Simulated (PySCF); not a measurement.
## Ionisation energy of Np⁶³⁺ by level of theory

Np⁶³⁺ [Ar] 3d10 4s2 → Np⁶⁴⁺ [Ar] 3d10 4s1 [4s1/2^1, M_J = 1/2], as a difference of total energies. Computed with PySCF 2.14 in an even-tempered Gaussian basis (15 s from 12 bohr⁻², ratio 2.8; 14 p from 15 bohr⁻², ratio 2.8; 8 d from 27 bohr⁻², ratio 2.8; 4 f from 60 bohr⁻², ratio 3), with the two-component X2C-1e Hamiltonian. Correlated levels: [Ne] frozen; the 76 highest virtual spinors dropped. "Screened" scales the spin-orbit matrix elements by Boettger's factors to mimic the two-electron term; Breit and QED terms are absent.

```
                    method  ionisation energy (eV)
           GHF (spin-free)                  4636.4
          GMP2 (spin-free)                  4639.1
 GHF (screened spin-orbit)                  4635.0
GMP2 (screened spin-orbit)                  4638.0
```

Question: How much does correlation contribute at GMP2 (screened spin-orbit)?

Answer: 4638.0 − (4635.0) = 3.0 eV, measured against GHF (screened spin-orbit).

Breit and QED terms and the two-electron picture change are absent.

For comparison: 4658 ± 19 eV (theoretical estimate listed by NIST; NIST Atomic Spectra Database, ionization energies).
